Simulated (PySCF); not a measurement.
Isomers of C5H3PS.

All values: PBE0/pcSseg-1 (PySCF) at GFN2-xTB geometries, gas phase, one conformer each.

(1) Rank by HOMO energy, highest first.
A. `C#Cc1pccs1`
B. `C#Cc1cpcs1`
C. `P#Cc1cccs1`

Results:

(1) C (-6.54 eV), A (-6.75 eV), B (-6.89 eV).

All values together:

```csv
SMILES,μ (D),HOMO (eV),LUMO (eV),lowest IAO charge (e),highest IAO charge (e),lowest Hirshfeld charge (e),highest Hirshfeld charge (e)
P#Cc1ccsc1,1.68,-6.69,-1.84,-0.313 (C),+0.371 (S),-0.100 (C),+0.129 (S)
C#Cc1pccs1,1.41,-6.75,-2.06,-0.398 (C),+0.396 (S),-0.126 (C),+0.142 (S)
P#Cc1cccs1,2.20,-6.54,-2.12,-0.307 (C),+0.358 (S),-0.117 (C),+0.128 (S)
C#Cc1cpcs1,0.90,-6.89,-1.82,-0.567 (C),+0.405 (S),-0.137 (C),+0.145 (S)
```

Time and hardware: 4 timed runs behind this (PBE0/pcSseg-1 NMR shielding) needed 12 to 18 s of wall time each, on one thread of Arm Neoverse V1 or Intel Xeon 6975P-C (where recorded). Some shared hosts.
